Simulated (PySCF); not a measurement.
The aim was a calculation of C$_{5}$H$_{12}$Si, charge -1, doublet, at a GFN2-xTB geometry (a state made from the parent by changing its charge; the spin is typed, not shown lowest) (in this run its highest filled SCF level lies above zero, so its values depend strongly on the basis, on diffuse functions most of all) with MP2/STO-3G run with PySCF.

PySCF was given this input:
```python
from pyscf import gto, scf, mp

mol = gto.M(
    atom='''
C     2.160037   -0.841484    1.283490
C     1.485530    0.212292    0.650847
Si   -0.148899    0.142983   -0.144297
C    -0.690799    1.887145   -0.743973
C    -1.549618   -0.528196    1.032183
C    -0.571647   -0.996744   -1.699375
H     3.151848   -0.717700    1.695638
H     1.657100   -1.768476    1.512467
H     2.092720    1.098054    0.466271
H    -1.690055    2.140423   -0.395858
H    -0.698283    1.955224   -1.829381
H    -0.015359    2.652212   -0.373990
H    -1.693463    0.110564    1.902079
H    -2.515936   -0.635845    0.538652
H    -1.265988   -1.510587    1.402976
H     0.031988   -0.736228   -2.569265
H    -0.352404   -2.037319   -1.462791
H    -1.618609   -0.950163   -2.005664
''',
    basis='sto-3g',
    charge=-1,
    spin=1,
    verbose=3,
)

mf = scf.UHF(mol)
mf.max_cycle = 2
mf.kernel()

pt = mp.MP2(mf)
pt.kernel()
print('E(MP2) = %.10f' % pt.e_tot)
mf.analyze()
```

It wrote (shortened):

```
 ** Mulliken spin pop alpha/beta on meta-lowdin orthogonal AOs **
 ** Mulliken Spin Density (per atom)  **
spin density of  0 C =      0.57688
spin density of  1 C =      0.36152
spin density of  2 Si =      0.03981
spin density of  3 C =     -0.00230
spin density of  4 C =      0.01483
spin density of  5 C =      0.04533
spin density of  6 H =     -0.01436
spin density of  7 H =     -0.01372
spin density of  8 H =     -0.00869
spin density of  9 H =      0.00063
spin density of  10 H =      0.00090
spin density of  11 H =     -0.00013
spin density of  12 H =     -0.00039
spin density of  13 H =     -0.00002
spin density of  14 H =      0.00002
spin density of  15 H =     -0.00094
spin density of  16 H =     -0.00083
spin density of  17 H =      0.00147
 ** Mulliken pop alpha/beta on meta-lowdin orthogonal AOs **
 ** Mulliken atomic charges   ( Nelec_alpha | Nelec_beta ) **
charge of  0C =     -0.28963  (     3.43326      2.85638 )
charge of  1C =     -0.34962  (     3.35557      2.99405 )
charge of  2Si =      0.66777  (     6.68602      6.64621 )
charge of  3C =     -0.27695  (     3.13732      3.13963 )
charge of  4C =     -0.27190  (     3.14337      3.12854 )
charge of  5C =     -0.28147  (     3.16340      3.11807 )
charge of  6H =     -0.06586  (     0.52575      0.54011 )
charge of  7H =     -0.06967  (     0.52797      0.54170 )
charge of  8H =     -0.07049  (     0.53090      0.53959 )
charge of  9H =      0.00314  (     0.49875      0.49812 )
charge of  10H =      0.00403  (     0.49844      0.49753 )
charge of  11H =      0.01259  (     0.49364      0.49377 )
charge of  12H =      0.00064  (     0.49949      0.49987 )
charge of  13H =     -0.00790  (     0.50394      0.50396 )
charge of  14H =      0.00680  (     0.49661      0.49659 )
charge of  15H =     -0.00461  (     0.50183      0.50277 )
charge of  16H =      0.00136  (     0.49890      0.49973 )
charge of  17H =     -0.00823  (     0.50485      0.50338 )

WARN: System has nonzero charge -1; the dipole moment is origin-dependent.
Location of origin: [0. 0. 0.]

Dipole moment(X, Y, Z, Debye): -4.86675,  1.32355, -2.71610
```

Question: What went wrong, and how is it mended?

Answer: max_cycle is too small for the SCF. The run doesn't converge: `SCF not converged.`. Mend: leave the default of 50.
```diff
 mf = scf.UHF(mol)
-mf.max_cycle = 2
 mf.kernel()
```
The mended run converges to -479.68819 Eh.
